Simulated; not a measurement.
```yaml
crystal:
  periodic: [false, false, false]
  atoms:
    - {symbol: B, position_ang: [-0.035188, 0.742542, -0.066755]}
    - {symbol: B, position_ang: [0.035144, -0.742551, 0.066733]}
    - {symbol: N, position_ang: [-1.188201, -0.057534, -0.013788]}
    - {symbol: N, position_ang: [1.188245, 0.057533, 0.013800]}
basis:
  gaussian: {orbitals: def2-TZVP, initial_orbitals: start.molden}
hamiltonian: {xc: pbe}
correlation: {method: rpa}
scf: {omitted_lower_state_checks: [starts]}
```

The file start.molden holds the orbitals of an earlier run on this structure, at another level or in another basis.

```sh
$ dft run in.yaml --threads 4 --pin off --events-out ev --progress --plain --max-ram 3916MiB
```

Shortened log:

```
Functional definition: PBE
790 factors; integrals over basis functions are off by at most 9.6e-4 eV
mean field evaluation 1: about -4324.0679 eV, gradient 7.5e0 eV
mean field evaluation 2: about -4324.1656 eV, gradient 1.9e-1 eV
mean field evaluation 4: about -4324.1651 eV, gradient 1.1e-2 eV
mean field evaluation 8: about -4324.1651 eV, gradient 1.5e-6 eV
mean field -4324.16513278 eV, -158.9101376051 hartree, gradient 1.5e-6 eV, S^2 0.000000; 0 other end points of the search recorded, 0 dependent functions left out; unrestricted orbitals would lower it
mean field evaluation 16: about -4303.8988 eV, gradient 1.2e1 eV
4 core orbitals not correlated: weight in the atoms' cores, before any rotation towards them, 1.000 or more for the frozen orbitals, at most 0.000 for the correlated occupied ones
reference -4302.15568672 eV, -158.1013053813 hartree; 8, 8 occupied and 112, 112 virtual orbitals, 790 factors
Error: the energy between an occupied orbital and the lowest state that it is excited into in its spin channel is -0.1563 eV and must be positive: a state without a gap has no random-phase energy
```

**Question.** Can the result of this run be used?

**Answer.** No. The run stopped with an error. The reference has no gap: an occupied orbital lies above an empty one, and the correlation energy can't be formed.

Cost: the calculation behind this (4 atoms in its input) lasted 1.2 s of wall time on 4 threads of Arm Neoverse V1. The host was shared with other jobs. The program was a development build.
